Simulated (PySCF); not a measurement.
Species: C₃H₆F₃NSi.
Numbering: `[F:1][C:2]([F:3])=[C:4]([F:5])[CH2:6][NH:7][SiH3:8]` (hydrogens: H9, H10 on C6; H11 on N7; H12, H13, H14 on Si8)

Cartesian coordinates in Å at the PBE0-D3(BJ)/def2-SVP level; atoms count from 1:
```xyz
14
C3H6F3NSi angstrom
F      2.9790    0.5951    0.8737
C      2.4876   -0.2698    0.0144
F      3.3446   -1.2146   -0.2751
C      1.2617   -0.1670   -0.4971
F      0.8454   -1.1045   -1.3558
C      0.2530    0.8837   -0.1732
N     -0.9233    0.3895    0.5030
Si    -2.2413   -0.4253   -0.2894
H      0.7415    1.6767    0.4142
H     -0.0587    1.3494   -1.1253
H     -0.7575    0.1728    1.4805
H     -2.4048    0.2367   -1.6178
H     -3.4666   -0.2465    0.5471
H     -2.0669   -1.8965   -0.5156
```

Level of theory: PBE0-D3(BJ)/def2-SVP geometry optimisation, gas phase (PySCF).

Take the most abundant isotopes and a rigid rotor. The values belong to one conformer with, in the numbering `[F:1][C:2]([F:3])=[C:4]([F:5])[CH2:6][NH:7][SiH3:8]`, C2–C4–C6–N7 -114°, C4–C6–N7–Si8 -79°.

(1) Give the principal moments of inertia and the rotational constants in cm⁻¹.

(2) What kind of rotor is it?

(3) Is it planar, by Δ = Ic − Ia − Ib?

(4) Give the other two planar moments, Paa and Pbb, and the rms extents of the mass along the axes.

(5) Where do the levels up to J = 4 lie, in MHz?

(6) Predict some low-J microwave lines.

(7) Estimate the classical rotational partition function at 10 K, 200 K and 500 K.

## Answers

(1) Ia = 136.80, Ib = 618.05, Ic = 710.14 u·Å²; 505379 MHz·u·Å²/I gives 3694, 817.7 and 711.7 MHz, that is A = 0.12323, B = 0.02728, C = 0.02374 cm⁻¹.

(2) A near-prolate asymmetric top. Ray's parameter κ = (2B − A − C)/(A − C) = -0.929; −1 is the prolate and +1 the oblate limit.

(3) Not planar: Δ = Ic − Ia − Ib = -44.71 u·Å². For a rigid frame Δ = −2 Σ m c², so Σ m c² = 22.35 u·Å² lies off the ab plane: 7.87 from hydrogen and 14.48 from heavier atoms. The atom farthest from that plane is 1.69 Å away.

(4) Paa = Σ m a² = (Ib + Ic − Ia)/2 = 595.70 and Pbb = Σ m b² = (Ia + Ic − Ib)/2 = 114.44 u·Å². With the mass M = 141.02 u, the rms extents √(P/M) along a, b and c are 2.06, 0.90, 0.40 Å.

(5) Above 0(0,0):
J = 1: 1(0,1) 1529, 1(1,1) 4406, 1(1,0) 4512
J = 2: 2(0,2) 4585, 2(1,2) 7359, 2(1,1) 7677, 2(2,1) 16307, 2(2,0) 16310
J = 3: 3(0,3) 9162, 3(1,3) 11786, 3(1,2) 12422, 3(2,2) 20895, 3(2,1) 20909, 3(3,1) 35545, 3(3,0) 35545
J = 4: 4(0,4) 15251, 4(1,4) 17686, 4(1,3) 18746, 4(2,3) 27010, 4(2,2) 27053, 4(3,2) 41668, 4(3,1) 41668, 4(4,1) 62171, 4(4,0) 62171
The levels of one J sum to (2J + 1)J(J + 1)(A + B + C)/3.

(6) The dipole components are |μa| = 0.05 D, |μb| = 1.45 D, |μc| = 0.05 D. Intensities carry the squares of the components, which stand as 0.00 : 1.00 : 0.00 (a : b : c). Some lines, for components of 0.1 D or more:

| type | branch | J(Ka,Kc) | MHz | lower level (cm⁻¹) |
| --- | --- | --- | --- | --- |
| b | Q | 3(1,2) ← 3(0,3) | 3260 | 0.306 |
| b | Q | 4(1,3) ← 4(0,4) | 3495 | 0.509 |
| b | Q | 5(1,4) ← 5(0,5) | 3804 | 0.762 |
| b | Q | 5(2,3) ← 5(1,4) | 8106 | 0.889 |
| b | R | 4(1,4) ← 3(0,3) | 8524 | 0.306 |
| b | Q | 2(2,0) ← 2(1,1) | 8633 | 0.256 |
| b | Q | 3(2,2) ← 3(1,3) | 9109 | 0.393 |
| b | R | 5(1,5) ← 4(0,4) | 9805 | 0.509 |
| b | Q | 4(3,1) ← 4(2,2) | 14615 | 0.902 |
| b | Q | 3(3,1) ← 3(2,2) | 14650 | 0.697 |
| b | Q | 4(3,2) ← 4(2,3) | 14658 | 0.901 |
| b | R | 4(2,2) ← 3(1,3) | 15267 | 0.393 |
| b | R | 5(2,3) ← 4(1,4) | 17065 | 0.590 |
| b | R | 3(3,1) ← 2(2,0) | 19235 | 0.544 |
| b | R | 3(3,0) ← 2(2,1) | 19238 | 0.544 |
| b | Q | 4(4,0) ← 4(3,1) | 20502 | 1.390 |
| b | R | 4(3,1) ← 3(2,2) | 20774 | 0.697 |
| b | Q | 5(5,1) ← 5(4,2) | 26361 | 2.329 |

(7) Point group C1, symmetry number σ = 1; q = (√π/σ)·√((kT/h)³/(ABC)), k/h = 20836.6 MHz/K: 3640 at 10 K, 325000 at 200 K, 1290000 at 500 K.

Stationary, but not proved a minimum. These are rigid-rotor constants of the computed structure; measured ground-state constants (B0) also hold zero-point vibration. A rigid rotor knows nothing of inversion at nitrogen or internal rotation, which can split or shift real lines. Quadrupole hyperfine structure (14N) is left out.

Cost: the PBE0-D3(BJ)/def2-SVP geometry optimisation behind this (14 atoms in its input) took 3.6 min of wall time on one thread of Arm Neoverse N1, with a peak memory of 0.59 GiB. The host was shared, so the time is rough.
